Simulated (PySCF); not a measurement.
Problem. What does the PBE0-D3(BJ)/def2-SVP structure of Au(NCMe)(OAc) (`CC#[N]->[Au][O]C(C)=O`) look like in three dimensions? (Singlet state.)

Solution. 
```xyz
14
C4H6AuNO2 angstrom
Au     0.253    0.406   -0.018
N      0.233    0.488    1.942
C      0.203    0.506    3.094
C      0.162    0.528    4.539
H      0.604    1.463    4.913
H      0.730   -0.324    4.943
H     -0.880    0.460    4.884
O      0.324    0.411   -2.008
C     -0.239   -0.606   -2.612
C     -0.164   -0.494   -4.118
O     -0.785   -1.534   -2.049
H     -0.447   -1.447   -4.580
H      0.845   -0.193   -4.432
H     -0.858    0.291   -4.454
```

Any rigid rotation of these coordinates is as good. Atoms count from 1 in this order. Au1 (gold bonded to N and O) is almost linear (angle 177.1°). The 8 heavy atoms lie in one plane (0.011 Å rms). The 2 C–C bonds span 1.446 Å (C3–C4) to 1.512 Å (C9–C10), a spread of 0.066 Å. The 2 C–O bonds span 1.215 Å (C9–O11) to 1.310 Å (O8–C9), a spread of 0.095 Å.

Bonds between heavy atoms (Å): Au1–N2 1.961, Au1–O8 1.992, N2–C3 1.153, C3–C4 1.446, O8–C9 1.310, C9–C10 1.512, C9–O11 1.215.

Computed, not measured: PBE0-D3(BJ)/def2-SVP geometry optimisation, gas phase, def2 core potentials past Kr (PySCF 2.14.0).

Point group: near Cs, missed by 0.38 Å at most; the miss may be what the optimiser left on a soft mode. Stationary, but not proved a minimum. Torsions: Au1–O8–C9–C10 179°.

Time and hardware: the PBE0-D3(BJ)/def2-SVP geometry optimisation behind this (14 atoms in its input) took 3.3 min on one thread of Arm Neoverse V1, with a peak memory of 0.66 GiB. The host was shared, so the time is rough.
